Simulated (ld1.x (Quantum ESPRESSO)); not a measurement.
# Building the TM potential for Ga (Z = 31) (PBE, non-relativistic).

- Element: gallium
- Generator: ld1.x (Quantum ESPRESSO) 7.5
- Type: norm-conserving Troullier–Martins (Kleinman–Bylander form)
- Functional: PBE
- Relativity: non-relativistic
- Frozen core: [Ar]
- Valence charge: 13
- Reference configuration: 3d10 4s1 4p0 (charge +2)
- Partial waves: 4s (bound): rc 1.40 bohr; 4p (bound, empty): rc 2.35 bohr; 3d (bound): rc 1.20 bohr
- Local potential: all-electron potential smoothed inside 0.95 bohr (lloc = -1)
- Core correction: none

All-electron outer shells of the reference configuration (PBE, non-relativistic, ld1.x):

```tsv
shell	level (eV)	outermost node (bohr)	outermost maximum (bohr)
3p	-117.93	0.24	0.57
3d	-39.84	–	0.53
4s	-25.62	0.82	1.81
4p	-17.68	0.87	2.15
```

**Question.** Estimate the cutoffs (Ry, on a coarse ladder) from which the occupation-weighted sum of valence levels, in a spherical-Bessel basis at the reference potential, stays within 10 and 1 mRy of its value at 400 Ry.

**Answer.** 180 Ry and over 300 Ry.

**Question.** Does the potential have ghost states?

**Answer.** Ghost states, extra bound levels that the all-electron valence spectrum of the same l lacks: s at -140.5 eV, p at -7.3 eV. A true bound ghost makes a file unfit for plane-wave use. The logarithmic derivative shows an extra or strongly shifted pseudo pole above the reference energy (p near -0.51 Ry).

**Question.** Which valence shell sets the plane-wave cutoff?

**Answer.** 3d: its level needs 180 Ry to come within 1 mRy, against 70 Ry for 4s.

Its largest configuration-test error is -238 meV (3d9 4s2 4p1). 3 of 7 tests not solved or not reliable. Not counted: 3d10 4s2 4p1 (solver errors, printed error +2.2 eV); 3d10 4s1 4p2 (pseudo-atom not self-consistent, printed error +226 eV); 3d10 4s2 4p0.5 (solver errors, printed error +2.6 eV).

Cost: the run behind this took 1.8 s of wall time on one thread (processor not recorded).
